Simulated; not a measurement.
Nudged elastic band run: Cl₂H₄SSi

input.yaml

```yaml
crystal:
  periodic: [false, false, false]
  atoms:
    - { symbol: Si, position_ang: [-0.415257, -0.527689, -0.51194] }
    - { symbol: H, position_ang: [-0.638116, -0.405214, 0.924306] }
    - { symbol: Cl, position_ang: [1.608504, -0.583769, -0.860758] }
    - { symbol: Cl, position_ang: [-1.245394, 1.0921, -1.454569] }
    - { symbol: H, position_ang: [-1.003349, -1.738767, -1.078778] }
    - { symbol: S, position_ang: [1.569672, 2.619007, 2.205513] }
    - { symbol: H, position_ang: [2.610793, 2.164892, 1.521088] }
    - { symbol: H, position_ang: [2.013548, 2.17504, 3.373737] }
basis:
  gaussian: { orbitals: "6-31G*" }
hamiltonian:
  xc: hf
neb:
  order_check: false
  images: 5
  f_tol: 0.05
  max_iterations: 60
  final_atoms:
    - { symbol: Si, position_ang: [0.40030758, 0.50274765, -0.79584024] }
    - { symbol: H, position_ang: [-0.02036916, -0.19068222, 3.94045511] }
    - { symbol: Cl, position_ang: [1.7066239, -0.57405092, -1.95391333] }
    - { symbol: Cl, position_ang: [-1.12960884, 1.21959522, -1.94601317] }
    - { symbol: H, position_ang: [-0.14268623, -0.42037691, 0.19351062] }
    - { symbol: S, position_ang: [1.34198546, 2.19592402, 0.07689845] }
    - { symbol: H, position_ang: [2.29338752, 1.52876092, 0.72186353] }
    - { symbol: H, position_ang: [0.05076077, 0.53368223, 3.88163802] }
  initial_path:
    images:
      - { positions_ang: [[-0.415257, -0.527689, -0.51194], [-0.638116, -0.405214, 0.924306], [1.608504, -0.583769, -0.860758], [-1.245394, 1.0921, -1.454569], [-1.003349, -1.738767, -1.078778], [1.569672, 2.619007, 2.205513], [2.610793, 2.164892, 1.521088], [2.013548, 2.17504, 3.373737]] }
      - { positions_ang: [[-0.26790951, -0.36440468, -0.33557332], [-0.43496363, -0.25005765, 1.22408715], [1.75762014, -0.40159612, -0.7842635], [-1.1585867, 1.27454998, -1.24159482], [-0.87703228, -1.58150151, -0.86026189], [1.4656844, 2.40321827, 1.71135317], [2.51310214, 1.9768461, 1.53373376], [1.50248646, 1.73854561, 2.87111845]] }
      - { positions_ang: [[-0.12056203, -0.20112037, -0.15920665], [-0.23181127, -0.09490129, 1.5238683], [1.90673629, -0.21942325, -0.707769], [-1.0717794, 1.45699997, -1.02862063], [-0.75071556, -1.42423603, -0.64174578], [1.36169679, 2.18742954, 1.21719333], [2.41541127, 1.7888002, 1.54637952], [0.99142491, 1.30205123, 2.3684999]] }
      - { positions_ang: [[0.02678546, -0.03783605, 0.01716003], [-0.0286589, 0.06025506, 1.82364946], [2.05585243, -0.03725037, -0.6312745], [-0.9849721, 1.63944995, -0.81564645], [-0.62439885, -1.26697054, -0.42322967], [1.25770919, 1.97164082, 0.7230335], [2.31772041, 1.6007543, 1.55902528], [0.48036337, 0.86555684, 1.86588135]] }
      - { positions_ang: [[0.15129283, 0.14235852, -0.25384006], [-0.02589566, -0.0233907, 2.52925134], [1.93944292, -0.21618389, -1.07215411], [-1.03318435, 1.49949838, -1.19243536], [-0.46382797, -0.98477267, -0.21764957], [1.28580128, 2.04640188, 0.50765515], [2.30960945, 1.57675651, 1.27997137], [0.3371625, 0.75493197, 2.53780024]] }
      - { positions_ang: [[0.27580021, 0.32255309, -0.52484015], [-0.02313241, -0.10703646, 3.23485323], [1.82303341, -0.3951174, -1.51303372], [-1.0813966, 1.3595468, -1.56922426], [-0.3032571, -0.70257479, -0.01206948], [1.31389337, 2.12116295, 0.2922768], [2.30149848, 1.55275871, 1.00091745], [0.19396163, 0.6443071, 3.20971913]] }
      - { positions_ang: [[0.40030758, 0.50274765, -0.79584024], [-0.02036916, -0.19068222, 3.94045511], [1.7066239, -0.57405092, -1.95391333], [-1.12960884, 1.21959522, -1.94601317], [-0.14268623, -0.42037691, 0.19351062], [1.34198546, 2.19592402, 0.07689845], [2.29338752, 1.52876092, 0.72186353], [0.05076077, 0.53368223, 3.88163802]] }
```

Run as:

```bash
$ dft run input.yaml --threads 1 --pin off --max-ram 2048MiB --backend cpu --events-out ev --progress --plain --runs-dir out
```

Output, in part (warnings, iteration lines, the closing report on the highest movable image, with atoms numbered from 0):

```
NEB end point (image 0): max|allowed force component| = 4.361e-3 eV/Å (the criterion of neb.relax_end_points is 1.000e-2)
NEB end point (image 6): max|allowed force component| = 1.981e-2 eV/Å (the criterion of neb.relax_end_points is 1.000e-2)
NEB iter   1: max|band force component| = 8.390e0 eV/Å  barrier→ = 6.7802 eV  barrier← = 6.8485 eV  Δτ_max = 0.2000 Å  (245 SCF iters)
NEB iter   2: max|band force component| = 3.792e0 eV/Å  barrier→ = 5.3249 eV  barrier← = 5.3933 eV  Δτ_max = 0.2000 Å  (156 SCF iters)
NEB iter   3: max|band force component| = 1.498e0 eV/Å  barrier→ = 4.0966 eV  barrier← = 4.1650 eV  Δτ_max = 0.2000 Å  (154 SCF iters)
NEB iter   4: max|band force component| = 1.557e0 eV/Å  barrier→ = 4.0186 eV  barrier← = 4.0870 eV  Δτ_max = 0.1014 Å  (157 SCF iters)
NEB iter   5: max|band force component| = 1.831e0 eV/Å  barrier→ = 3.7861 eV  barrier← = 3.8544 eV  Δτ_max = 0.0502 Å  (150 SCF iters)
NEB iter   6: max|band force component| = 4.841e-1 eV/Å  barrier→ = 3.7568 eV  barrier← = 3.8251 eV  CI = image 3  Δτ_max = 0.0995 Å  (161 SCF iters)
NEB iter   7: max|band force component| = 3.075e-1 eV/Å  barrier→ = 3.7469 eV  barrier← = 3.8153 eV  CI = image 3  Δτ_max = 0.1020 Å  (160 SCF iters)
NEB iter   8: max|band force component| = 9.237e-1 eV/Å  barrier→ = 3.7384 eV  barrier← = 3.8067 eV  CI = image 3  Δτ_max = 0.0489 Å  (147 SCF iters)
NEB iter   9: max|band force component| = 8.501e-2 eV/Å  barrier→ = 3.7308 eV  barrier← = 3.7991 eV  CI = image 3  Δτ_max = 0.0326 Å  (153 SCF iters)
NEB iter  10: max|band force component| = 8.231e-2 eV/Å  barrier→ = 3.7299 eV  barrier← = 3.7983 eV  CI = image 3  Δτ_max = 0.0373 Å  (141 SCF iters)
NEB iter  11: max|band force component| = 5.357e-2 eV/Å  barrier→ = 3.7296 eV  barrier← = 3.7979 eV  CI = image 3  Δτ_max = 0.0325 Å  (135 SCF iters)
NEB iter  12: max|band force component| = 4.135e-2 eV/Å  barrier→ = 3.7294 eV  barrier← = 3.7977 eV  CI = image 3  Δτ_max = 0.0000 Å  (307 SCF iters)
Total energy: -43746.98645785 eV, -1607.6720995537 hartree
Atom 0 at     0.224468     0.203461     0.005457 Å, force    -0.025923    -0.024626    -0.015066 eV/Å
Atom 1 at    -0.134695     0.012790     1.629344 Å, force    -0.005589     0.007913     0.014217 eV/Å
Atom 2 at     2.005230    -0.342719    -0.890667 Å, force     0.012724    -0.002124    -0.013406 eV/Å
Atom 3 at    -1.117710     1.451858    -0.917573 Å, force     0.008396    -0.002957     0.006536 eV/Å
Atom 4 at    -0.462504    -1.083656    -0.141404 Å, force     0.016129     0.021793     0.003853 eV/Å
Atom 5 at     1.245941     2.121600     1.158046 Å, force     0.001828    -0.012744     0.011533 eV/Å
Atom 6 at     2.410797     1.585044     1.504610 Å, force    -0.005632     0.003668    -0.005248 eV/Å
Atom 7 at     0.328874     0.847223     1.770787 Å, force    -0.001933     0.009077    -0.002419 eV/Å
Dipole moment:     0.037144    -0.292180     0.429265 e Å
```

It converged. Neighbouring images differ by up to 3.4 eV, so the band resolves the path poorly. A vibrational analysis at the climbing image gives one clearly imaginary mode, 1996i cm⁻¹: a first-order saddle point. The orbitals stay closed-shell, which can raise the energy where a bond breaks towards radicals; this wasn't checked here.

Final band (atoms are numbered from 1 in the order of the input):

```tsv
image	path coordinate (Å)	energy (kcal/mol)	Si1–H2 (Å)	S6–H8 (Å)	Si1–S6 (Å)
0	0.00	0.0	1.46	1.33	4.61
1	1.32	0.7	1.46	1.33	4.21
2	2.64	7.6	1.46	1.33	3.53
3	3.96	86.0	1.67	1.69	2.46
4	5.29	14.6	2.66	2.44	2.16
5	6.63	-1.0	3.72	3.37	2.13
6	7.96	-1.6	4.81	4.35	2.12
```

Run time: 81 s on 1 thread of Intel(R) Xeon(R) 6975P-C (Granite Rapids), with other jobs on the host, peak memory 0.18 GiB.
